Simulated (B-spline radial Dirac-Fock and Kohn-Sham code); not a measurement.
Magnetic form factor of the 4f shell of Pu⁴¹⁺

System: plutonium as Pu⁴¹⁺ in the configuration [Kr] 4d10 4f7.

Input of the calculation (task.json; shells as n, l, electrons):

```json
{"items": [{
  "Z": 94,
  "q": 41,
  "cfg": [[1, 0, 2], [2, 0, 2], [2, 1, 6], [3, 0, 2], [3, 1, 6], [3, 2, 10], [4, 0, 2], [4, 1, 6], [4, 2, 10], [4, 3, 7]],
  "A": 244,
  "rrms": 5.8948,
  "do": ["scatter"],
  "s": [0.0, 0.08, 0.09, 0.11, 0.14, 0.16, 0.2, 0.24, 0.28, 0.34, 0.41, 0.49, 0.59, 0.7, 0.84, 1.01, 1.21, 1.46, 1.75, 2.1, 2.51, 3.02, 3.62],
  "pz": [0, 0.1, 0.2, 0.3, 0.4, 0.5, 0.6, 0.8, 1.0, 1.2, 1.4, 1.6, 1.8, 2.0, 2.5, 3.0, 4.0, 5.0, 7.0, 10.0, 15.0, 20.0, 30.0, 40.0, 60.0, 100.0],
  "hv_scatter": [2000, 8047.8, 10000, 17479.3, 20000, 100000, 200000, 500000]
}]}
```

Run with: `python xray_run.py task.json out`

Level of theory: configuration-average Dirac-Fock orbitals; a radial B-spline solver. ⟨j_K⟩ is the integral of the 4f radial density with the spherical Bessel function j_K(4πsr), s = sin θ/λ.

Hund's rules give S = 7/2, L = 0, J = 7/2 for 4f7, so g = 2.000, and the dipole approximation is F = ⟨j0⟩ + C₂⟨j2⟩ with C₂ = (2 − g)/g = 0.000.

```
s (Å⁻¹)    ⟨j0⟩    ⟨j2⟩    ⟨j4⟩    ⟨j6⟩  F (dipole)
      0  1.0000  0.0000  0.0000  0.0000      1.0000
   0.08  0.9951  0.0020  0.0000  0.0000      0.9951
   0.09  0.9938  0.0025  0.0000  0.0000      0.9938
   0.11  0.9907  0.0037  0.0000  0.0000      0.9907
   0.14  0.9849  0.0060  0.0000  0.0000      0.9849
   0.16  0.9804  0.0078  0.0000  0.0000      0.9804
    0.2  0.9695  0.0121  0.0001  0.0000      0.9695
   0.24  0.9564  0.0173  0.0001  0.0000      0.9564
   0.28  0.9411  0.0233  0.0002  0.0000      0.9411
   0.34  0.9143  0.0337  0.0005  0.0000      0.9143
   0.41  0.8777  0.0476  0.0010  0.0000      0.8777
   0.49  0.8298  0.0655  0.0019  0.0000      0.8298
   0.59  0.7626  0.0897  0.0037  0.0001      0.7626
    0.7  0.6820  0.1174  0.0069  0.0003      0.6820
   0.84  0.5746  0.1515  0.0130  0.0007      0.5746
   1.01  0.4452  0.1872  0.0234  0.0018      0.4452
   1.21  0.3061  0.2164  0.0394  0.0044      0.3061
   1.46  0.1651  0.2304  0.0626  0.0101      0.1651
```

Radial moments of the shell: ⟨r²⟩ = 0.1050, ⟨r⁴⟩ = 0.01771, ⟨r⁶⟩ = 0.004397 in powers of bohr.
